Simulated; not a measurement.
Program: an electronic-structure code. Geometries: PBE0-D4/def2-TZVP. ΔE: electronic, gas phase. CCSD(T)/CBS is the MP2 limit (def2-TZVPP, def2-QZVPP) plus CCSD(T) − MP2 in def2-TZVPP, frozen cores. This one scheme is used for every species. DFT in def2-TZVPP. Elements past krypton have def2 core potentials. For Sn outer-core shells are correlated without core-valence functions, which leaves a few kJ/mol of doubt a bond. One conformer a species, not always the lowest.

Reaction (formal exchange of groups at the Si–C bond): `CC[SiH2][SnH3]` + `NS` → `N[SiH2][SnH3]` + `CCS`

Q: Is it downhill or uphill in electronic energy at CCSD(T)/CBS, and by how much? (An estimate is asked.)

A: the program gave: Downhill: ΔE = -24.4 kcal/mol.

Q: What do these levels give: PBE, CCSD/def2-TZVPP, CCSD(T)/def2-TZVPP, HF/def2-QZVPP, MP2/def2-QZVPP, CCSD/CBS(def2)? (An estimate is asked.)

A: The calculation gave: PBE -22.2, CCSD/def2-TZVPP -24.6, CCSD(T)/def2-TZVPP -24.2, HF/def2-QZVPP -26.9, MP2/def2-QZVPP -25.6, CCSD/CBS(def2) -24.7 kcal/mol.

Largest T1 diagnostic among the species: 0.012.

The D4 term adds +0.8 kcal/mol with B3LYP and +0.5 kcal/mol with PBE0; it sums over pairs of atoms, weighted by their polarisabilities, and B3LYP, whose exchange is more repulsive, gets the larger term. From PBE to PBE0 (25 % exact exchange), in def2-TZVPP and without D4, ΔE moves by −1.0 kcal/mol.

B3LYP here is the variant with VWN-RPA as its local correlation; programs differ in this.

Wall times of runs on species here (5 to 14 atoms): PBE0-D4/def2-TZVPP single point (4 runs), 0.65 to 4.3 s each on 2 to 4 threads, plus one NVIDIA H100 GPU for one of the runs; PBE0-D4/def2-TZVP vibrational analysis (3 runs), 9 s to 3.2 min each on 2 to 4 threads. They ran on various AMD EPYC, Arm Neoverse and Intel Xeon processors. The hosts and some GPUs were shared, so the times are rough. The program was a development build.
